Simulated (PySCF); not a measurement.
Spectrum to structure. Computed with TDDFT PBE0/def2-SVPD, vertical, gas phase, core orbitals frozen in the response (PySCF 2.14.0, density-fitted response routines). Geometries: GFN2-xTB, one conformer each.

| state | E (eV) | f | main configurations (H = HOMO, L = LUMO) |
| --- | --- | --- | --- |
| S1 | 6.25 | 0.108 | H→L (86%) |
| S2 | 6.42 | 0.014 | H→L+1 (88%) |
| S3 | 6.71 | 0.025 | H-1→L (58%), H-1→L+1 (20%), H-2→L (8%) |
| S4 | 6.77 | 0.0066 | H-2→L (76%), H-2→L+1 (9%) |
| S5 | 6.82 | 0.0036 | H→L+2 (89%) |
| S6 | 6.89 | 0.021 | H-1→L+1 (67%), H-1→L (14%), H→L+3 (9%) |

Orbital energies (eV): HOMO-3 -10.10, HOMO-2 -8.00, HOMO-1 -7.07, HOMO -6.68, LUMO 0.49, LUMO+1 0.79, LUMO+2 1.13.

Question: Which structure fits? All have the formula C6H10N2.
A. `CCn1cc(cn1)C`
B. `[H]/N=C\C1=CC[C@@H]1NC`
C. `[H]/N=C\[C@@]12C[C@@H]1[C@@H]2CN`
D. `[H]/N=C/[C@@H]1CC[C@H]1N=C`

Answer: A. Its S1, at 6.25 eV, is the highest among the candidates; the nearest of the others has S1 at 5.03 eV. S1 is HOMO→LUMO (86%). Löwdin shares by element: HOMO carbon 55% or more, nitrogen 16% or more (atoms not listed hold the other 29%); LUMO nitrogen 32%, carbon 26% or more (atoms not listed hold the other 42%). At the same level the other candidates give, for their lowest levels:
- `[H]/N=C\C1=CC[C@@H]1NC`: 3.97 eV (f 0.002); 4.63 eV (f 0.002); 5.80 eV (f 0.362); 5.96 eV (f 0.046); 6.48 eV (f 0.001); T1 3.33 eV; HOMO -6.58, LUMO -1.30 eV
- `[H]/N=C\[C@@]12C[C@@H]1[C@@H]2CN`: 5.03 eV (f 0.005); 5.45 eV (f 0.188); 6.12 eV (f 0.032); 6.49 eV (f 0.134); 6.59 eV (f 0.006); T1 4.16 eV; HOMO -6.71, LUMO -0.52 eV
- `[H]/N=C/[C@@H]1CC[C@H]1N=C`: 4.86 eV (f 0.001); 5.19 eV (f 0.006); 6.21 eV (f 0.031); 6.31 eV (f 0.000); 6.70 eV (f 0.152); T1 4.04 eV; HOMO -7.34, LUMO -0.58 eV

Shape of the structure used: `[CH3:1][CH2:2][n:3]1[cH:4][c:5]([CH3:6])[cH:7][n:8]1`: C1–C2–N3–C4 -80°.
Triplets come from the Tamm–Dancoff approximation.

Time and hardware: 4 timed runs behind this (TDDFT PBE0/def2-SVPD; inputs of 18 atoms) took 41 to 76 s of wall time each, on one thread of Arm Neoverse N1 or Arm Neoverse V1 (where recorded). Some hosts were shared with other jobs, which can slow a run.
